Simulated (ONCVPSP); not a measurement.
**Plane-wave convergence, ONCV potential for Er (Z = 68)**

ONCVPSP 4.0.1 input, shortened (lines: element, Z, core and valence counts, functional; n l f; lmax; l rc ep ncon nbas qcut; lloc lpopt rc5 dvloc0; l nproj debl; icmod fcfact rcfact), PBE, scalar-relativistic:

```
  Er 68.00    9    4        4      upf
    1    0    2.00
    2    0    2.00
    2    1    6.00
    3    0    2.00
    3    1    6.00
    3    2   10.00
    4    0    2.00
    4    1    6.00
    4    2   10.00
    4    3   12.00
    5    0    2.00
    5    1    6.00
    6    0    0.50
    3
    0    1.80    0.00    5    8    5.90
    1    1.35    0.00    4    7    5.50
    2    1.85    0.14    3    8    5.50
    3    1.30    0.00    4    8   10.80
    4    5    1.05    6.00
    0    2    1.20
    1    2    1.50
    2    2    3.40
    3    2    2.60
    1    0.20    0.00
```

In the d channel the program set the typed energies aside and used 0.050, 3.450 Ha.

For each optimised wave give the share of its norm inside rc, the residual kinetic energy above qcut (Ha) and the cutoffs (Ha) for errors of 10, 1, 0.1 and 0.01 mHa per electron.

```csv
wave,norm inside rc,residual KE,10 mHa,1 mHa,0.1 mHa,0.01 mHa
5s,0.899,7.3e-04,12.9,17.1,45.2,54.0
6s,0.054,2.2e-04,10.4,15.0,20.8,48.5
5p,0.440,1.0e-02,15.2,61.4,78.1,90.3
p projector 2,0.083,3.7e-03,10.6,26.1,93.0,113.9
d projector 1,0.125,1.3e-06,6.4,9.2,11.6,13.5
d projector 2,0.103,4.0e-05,9.8,11.3,13.5,27.5
4f,0.864,4.2e-03,55.0,128.9,169.4,271.1
f projector 2,0.057,4.2e-03,54.3,86.8,190.2,212.8
```

The occupied waves need 129 Ha and 169 Ha for 1 and 0.1 mHa. Note: no bound ghost flagged; GHOST(+) flagged for s at 76.9 eV. Tests left out (the all-electron energies of this program are off by 10 to 40 meV for near-neutral 4f atoms).

Cost: the ONCVPSP run behind this took 4.3 s on one thread (processor not recorded).
